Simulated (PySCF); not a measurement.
BaF (SMILES [F][Ba]), doublet, geometry from GFN2-xTB (such geometries of metal compounds can be far from the true shape) (the spin is typed, not shown lowest) (core potentials on Ba).

PySCF was given this input:
```python
from pyscf import gto, scf, dft

mol = gto.Mole()
mol.atom = '''
    Ba   -0.000000   -0.000000   -0.274013
    F     0.000000    0.000000    1.704968
'''
mol.basis = 'def2-sv(p)'
mol.ecp = {'Ba': 'def2-sv(p)'}
mol.charge = 0
mol.spin = 1
mol.verbose = 4
mol.build()

mf = dft.UKS(mol)
mf.xc = 'pbe0'
mf.kernel()
```

### Question
Estimate the HOMO energy that PBE0/def2-SV(P) run with PySCF returns for this input.

### Answer
-3.24 eV

### Question
What total energy does PBE0/def2-SV(P) give?

### Answer
-125.174553 Ha

### Question
Give the <S^2> at the level PBE0/def2-SV(P).

### Answer
0.750

### Question
Estimate the nuclear repulsion energy that PBE0/def2-SV(P) returns for this input.

### Answer
24.0659 Eh

### Question
Estimate the Mulliken (on the basis functions themselves) charges in atom order that PBE0/def2-SV(P) returns for this input.

### Answer
Ba1 0.44, F2 -0.44

These values belong to the state on which the SCF converged, which isn't shown to be the lowest.
